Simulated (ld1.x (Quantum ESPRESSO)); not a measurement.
LDA (PZ) TM dataset for Fr, fully relativistic all-electron reference.

* Element: francium (Fr)
* Generator: ld1.x (Quantum ESPRESSO) 7.5
* Type: norm-conserving Troullier–Martins (Kleinman–Bylander form)
* Functional: LDA (PZ)
* Relativity: fully relativistic
* Frozen core: [Xe] 4f14 5d10 6s2
* Valence charge: 7
* Reference configuration: 6p6 6d0 7s1 7p0
* Partial waves: 7s (bound): rc 3.95 bohr; 6p (bound): rc 2.65 bohr; 6d (bound, empty): rc 4.20 bohr
* Local potential: the d channel
* Core correction: a·sin(br)/r model core inside 2.25 bohr

Open shells are filled in proportion to 2j + 1 (rel_dist='average').

Results:

```json
{
  "Cutoffs needed": "15 Ry and 30 Ry (the cutoffs (Ry, on a coarse ladder) from which the occupation-weighted sum of valence levels, in a spherical-Bessel basis at the reference potential, stays within 10 and 1 mRy of its value at 400 Ry)",
  "Ghost test": "ghost state, extra bound levels that the all-electron valence spectrum of the same l lacks: s at -2.57 eV; a true bound ghost makes a file unfit for plane-wave use (spherical-Bessel basis up to 400 Ry, 20 bohr box)",
  "Configuration tests": "3 of 6 tests not solved or not reliable; not counted: 6p6 6d0 7s0.5 7p0 (solver errors, printed error -470 meV); 6p5 6d0 7s1 7p0 (solver errors, printed error -2.3 eV); 6p6 6d0.5 7s0.5 7p0 (solver errors, printed error -1.8 eV)"
}
```

Generation and tests took about 5 s on one core of a shared server CPU.
